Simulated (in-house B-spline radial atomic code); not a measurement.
Spin-orbit splittings of orbital energies (j = l + 1/2 less j = l - 1/2) and ratios of mean radii (lower j over upper j) along the 94-electron series, configuration [Rn] 5f8. Computed with an all-electron radial atomic-structure program (B-spline basis): Dirac-Hartree-Fock, average of the configuration, finite nuclei.

```csv
ion,Z,splitting of 4f (eV),radius ratio of 4f,splitting of 5p (eV),radius ratio of 5p,splitting of 5d (eV),radius ratio of 5d
Cm2+,96,14.627,0.98414,74.221,0.89356,11.394,0.9663
Bk3+,97,15.57,0.98388,79.745,0.89145,12.238,0.96604
Cf4+,98,16.559,0.98361,85.65,0.88937,13.153,0.96586
Es5+,99,17.594,0.98334,91.956,0.8873,14.134,0.9657
Fm6+,100,18.678,0.98306,98.679,0.88523,15.179,0.96555
Md7+,101,19.811,0.98277,105.84,0.88313,16.289,0.9654
No8+,102,20.994,0.98248,113.47,0.88099,17.465,0.96523
Lr9+,103,22.23,0.98219,121.59,0.8788,18.706,0.96505
Rf10+,104,23.519,0.98189,130.22,0.87656,20.016,0.96485
```

With what power of Z does the column «splitting of 4f (eV)» change over this range?

A fit of the logarithm of its size against log Z from Z = 96 to 104 has slope 5.93. An unscreened hydrogenic electron would give 4 at low Z; screening makes the apparent power larger near the neutral end, and relativity raises it again at high Z.

Run times: 9 timed runs behind this took 1.6 to 2.7 s of wall time each (median 2.2 s), on one thread (processor not recorded).
